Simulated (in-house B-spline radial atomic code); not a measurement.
Whole-atom quantities along the 54-electron series, configuration [Kr] 4d10 4f8. Computed with a B-spline radial code for spherical atoms: non-relativistic Hartree-Fock, average of the configuration, point nuclei.

For ions that NIST doesn't list, the configuration is carried over from the isoelectronic series.

This level leaves out relativity, spin-orbit splitting included, which matters for heavy ions.

```json
{"ion": "Am41+", "Z": "95", "E/Z² (Eh)": "-2.9632", "Σ<r²> (bohr²)": "3.4848", "n(0)/Z³ (bohr⁻³)": "0.72183", "Lamb diamagnetic shielding (ppm)": "11236.9", "repulsion over attraction": "0.11065"}
{"ion": "Cm42+", "Z": "96", "E/Z² (Eh)": "-2.9708", "Σ<r²> (bohr²)": "3.3799", "n(0)/Z³ (bohr⁻³)": "0.72208", "Lamb diamagnetic shielding (ppm)": "11372.4", "repulsion over attraction": "0.1097"}
{"ion": "Bk43+", "Z": "97", "E/Z² (Eh)": "-2.9784", "Σ<r²> (bohr²)": "3.2797", "n(0)/Z³ (bohr⁻³)": "0.72233", "Lamb diamagnetic shielding (ppm)": "11507.9", "repulsion over attraction": "0.10875"}
{"ion": "Cf44+", "Z": "98", "E/Z² (Eh)": "-2.9858", "Σ<r²> (bohr²)": "3.1841", "n(0)/Z³ (bohr⁻³)": "0.72257", "Lamb diamagnetic shielding (ppm)": "11643.4", "repulsion over attraction": "0.10783"}
{"ion": "Es45+", "Z": "99", "E/Z² (Eh)": "-2.9931", "Σ<r²> (bohr²)": "3.0927", "n(0)/Z³ (bohr⁻³)": "0.7228", "Lamb diamagnetic shielding (ppm)": "11779", "repulsion over attraction": "0.10691"}
{"ion": "Fm46+", "Z": "100", "E/Z² (Eh)": "-3.0003", "Σ<r²> (bohr²)": "3.0053", "n(0)/Z³ (bohr⁻³)": "0.72304", "Lamb diamagnetic shielding (ppm)": "11914.5", "repulsion over attraction": "0.10601"}
{"ion": "Md47+", "Z": "101", "E/Z² (Eh)": "?", "Σ<r²> (bohr²)": "?", "n(0)/Z³ (bohr⁻³)": "?", "Lamb diamagnetic shielding (ppm)": "?", "repulsion over attraction": "?"}
{"ion": "No48+", "Z": "102", "E/Z² (Eh)": "-3.0143", "Σ<r²> (bohr²)": "2.8414", "n(0)/Z³ (bohr⁻³)": "0.72349", "Lamb diamagnetic shielding (ppm)": "12185.4", "repulsion over attraction": "0.10425"}
{"ion": "Lr49+", "Z": "103", "E/Z² (Eh)": "-3.0211", "Σ<r²> (bohr²)": "2.7646", "n(0)/Z³ (bohr⁻³)": "0.72371", "Lamb diamagnetic shielding (ppm)": "12320.9", "repulsion over attraction": "0.10339"}
{"ion": "Rf50+", "Z": "104", "E/Z² (Eh)": "-3.0278", "Σ<r²> (bohr²)": "2.6909", "n(0)/Z³ (bohr⁻³)": "0.72393", "Lamb diamagnetic shielding (ppm)": "12456.4", "repulsion over attraction": "0.10255"}
{"ion": "Db51+", "Z": "105", "E/Z² (Eh)": "-3.0344", "Σ<r²> (bohr²)": "2.6202", "n(0)/Z³ (bohr⁻³)": "0.72414", "Lamb diamagnetic shielding (ppm)": "12591.9", "repulsion over attraction": "0.10171"}
{"ion": "Sg52+", "Z": "106", "E/Z² (Eh)": "?", "Σ<r²> (bohr²)": "?", "n(0)/Z³ (bohr⁻³)": "?", "Lamb diamagnetic shielding (ppm)": "?", "repulsion over attraction": "?"}
{"ion": "Bh53+", "Z": "107", "E/Z² (Eh)": "-3.0473", "Σ<r²> (bohr²)": "2.487", "n(0)/Z³ (bohr⁻³)": "0.72456", "Lamb diamagnetic shielding (ppm)": "12862.8", "repulsion over attraction": "0.10008"}
{"ion": "Hs54+", "Z": "108", "E/Z² (Eh)": "-3.0536", "Σ<r²> (bohr²)": "2.4243", "n(0)/Z³ (bohr⁻³)": "0.72476", "Lamb diamagnetic shielding (ppm)": "12998.3", "repulsion over attraction": "0.099282"}
{"ion": "Mt55+", "Z": "109", "E/Z² (Eh)": "-3.0598", "Σ<r²> (bohr²)": "2.364", "n(0)/Z³ (bohr⁻³)": "0.72496", "Lamb diamagnetic shielding (ppm)": "13133.7", "repulsion over attraction": "0.098496"}
{"ion": "Ds56+", "Z": "110", "E/Z² (Eh)": "?", "Σ<r²> (bohr²)": "?", "n(0)/Z³ (bohr⁻³)": "?", "Lamb diamagnetic shielding (ppm)": "?", "repulsion over attraction": "?"}
{"ion": "Rg57+", "Z": "111", "E/Z² (Eh)": "-3.0719", "Σ<r²> (bohr²)": "2.2499", "n(0)/Z³ (bohr⁻³)": "0.72536", "Lamb diamagnetic shielding (ppm)": "13404.6", "repulsion over attraction": "0.096958"}
{"ion": "Cn58+", "Z": "112", "E/Z² (Eh)": "-3.0777", "Σ<r²> (bohr²)": "2.1961", "n(0)/Z³ (bohr⁻³)": "0.72555", "Lamb diamagnetic shielding (ppm)": "13540.1", "repulsion over attraction": "0.096206"}
{"ion": "Fl60+", "Z": "114", "E/Z² (Eh)": "-3.0893", "Σ<r²> (bohr²)": "2.094", "n(0)/Z³ (bohr⁻³)": "0.72592", "Lamb diamagnetic shielding (ppm)": "13811", "repulsion over attraction": "0.094734"}
{"ion": "Mc61+", "Z": "115", "E/Z² (Eh)": "-3.0949", "Σ<r²> (bohr²)": "2.0457", "n(0)/Z³ (bohr⁻³)": "0.7261", "Lamb diamagnetic shielding (ppm)": "13946.4", "repulsion over attraction": "0.094013"}
{"ion": "Lv62+", "Z": "116", "E/Z² (Eh)": "-3.1004", "Σ<r²> (bohr²)": "1.999", "n(0)/Z³ (bohr⁻³)": "0.72628", "Lamb diamagnetic shielding (ppm)": "14081.8", "repulsion over attraction": "0.093303"}
{"ion": "Ts63+", "Z": "117", "E/Z² (Eh)": "-3.1059", "Σ<r²> (bohr²)": "1.954", "n(0)/Z³ (bohr⁻³)": "0.72646", "Lamb diamagnetic shielding (ppm)": "14217.3", "repulsion over attraction": "0.092603"}
{"ion": "Og64+", "Z": "118", "E/Z² (Eh)": "-3.1113", "Σ<r²> (bohr²)": "1.9105", "n(0)/Z³ (bohr⁻³)": "0.72663", "Lamb diamagnetic shielding (ppm)": "14352.7", "repulsion over attraction": "0.091913"}
```

Task: Fill in the row of Md47+.

Result: E/Z² (Eh): -3.0074; Σ<r²> (bohr²): 2.9216; n(0)/Z³ (bohr⁻³): 0.72327; Lamb diamagnetic shielding (ppm): 12050; repulsion over attraction: 0.10513.

Task: Fill in the row of Sg52+.

Result: E/Z² (Eh): -3.0409; Σ<r²> (bohr²): 2.5523; n(0)/Z³ (bohr⁻³): 0.72435; Lamb diamagnetic shielding (ppm): 12727.4; repulsion over attraction: 0.10089.

Task: Fill in the row of Ds56+.

Result: E/Z² (Eh): -3.0659; Σ<r²> (bohr²): 2.3059; n(0)/Z³ (bohr⁻³): 0.72516; Lamb diamagnetic shielding (ppm): 13269.2; repulsion over attraction: 0.097721.

Task: With what power of Z does the column «Σ<r²> (bohr²)» change over this range?

Result: A fit of the logarithm of its size against log Z from Z = 95 to 118 has slope -2.77. Unscreened non-relativistic hydrogenic orbitals would give -2.

Time and hardware: 23 timed runs behind this took 0.05 to 0.09 s of wall time each (median 0.08 s), on one thread (processor not recorded).
